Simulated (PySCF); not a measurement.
C5H5Ga, singlet, at a GFN2-xTB geometry (such geometries of metal compounds can be far from the true shape). Base run: DF-HF/STO-3G (PySCF).

Here is a job for PySCF.
```python
from pyscf import gto, scf

mol = gto.Mole()
mol.atom = '''
    Ga    0.820468    0.078348   -0.843935
    C    -0.226645   -1.091313    1.117970
    C    -1.236943   -0.969814    0.147044
    C    -1.527804    0.397400   -0.008801
    C    -0.697268    1.120886    0.865807
    C     0.106893    0.200811    1.562190
    H     0.140499   -2.016411    1.534578
    H    -1.776663   -1.785852   -0.307871
    H    -2.328606    0.808601   -0.603606
    H    -0.752564    2.181502    1.056068
    H     0.773428    0.435549    2.377539
'''
mol.basis = 'sto-3g'
mol.charge = 0
mol.spin = 0
mol.verbose = 4
mol.build()

mf = scf.RHF(mol)
mf = mf.density_fit(auxbasis='def2-universal-jkfit')
mf.kernel()
```

The base run was repeated with changes; each row names its change, and settings that it needs were set with it.

```
change               basis functions       E (Eh)  HOMO (eV)  HOMO-LUMO gap (eV)  dipole (D)
-------------------  ---------------  -----------  ---------  ------------------  ----------
base                              48  -2090.71820      -5.90               12.32        0.18
basis = LANL2DZ                   63   -194.15183      -8.80               10.99        0.84
basis = 3-21G                      …            …          …                   …           …
basis = 6-31G                     82  -2115.10110      -8.68               10.85        0.16
basis = def2-SV(P)               112  -2115.08914      -8.80               11.24        0.03
basis = pcseg-1                    …            …      -8.80                   …           …
basis = 6-31G**                  127  -2115.22121      -8.58               10.83        0.33
basis = def2-SVP                 127            …          …                   …        0.00
basis = 6-311G**                 164  -2115.49164      -8.67               10.59        0.03
basis = def2-SVPD                178  -2115.11071      -8.75               10.64        0.02
basis = aug-pcseg-1              196  -2115.19293      -8.71                9.47        0.06
basis = aug-cc-pVDZ              196  -2115.48346      -8.66                9.45        0.02
basis = def2-TZVP                  …            …      -8.67                   …        0.00
```

### Question
Complete the blanks.

### Answer

- basis = 3-21G, basis functions: 77
- basis = 3-21G, E (Eh): -2105.01582
- basis = 3-21G, HOMO (eV): -8.78
- basis = 3-21G, HOMO-LUMO gap (eV): 11.13
- basis = 3-21G, dipole (D): 0.21
- basis = pcseg-1, basis functions: 122
- basis = pcseg-1, E (Eh): -2115.17931
- basis = pcseg-1, HOMO-LUMO gap (eV): 11.09
- basis = pcseg-1, dipole (D): 0.32
- basis = def2-SVP, E (Eh): -2115.10399
- basis = def2-SVP, HOMO (eV): -8.77
- basis = def2-SVP, HOMO-LUMO gap (eV): 11.23
- basis = def2-TZVP, basis functions: 233
- basis = def2-TZVP, E (Eh): -2115.56255
- basis = def2-TZVP, HOMO-LUMO gap (eV): 10.98

Totals compare only among sets that treat the same electrons; sets with core potentials leave the core out.
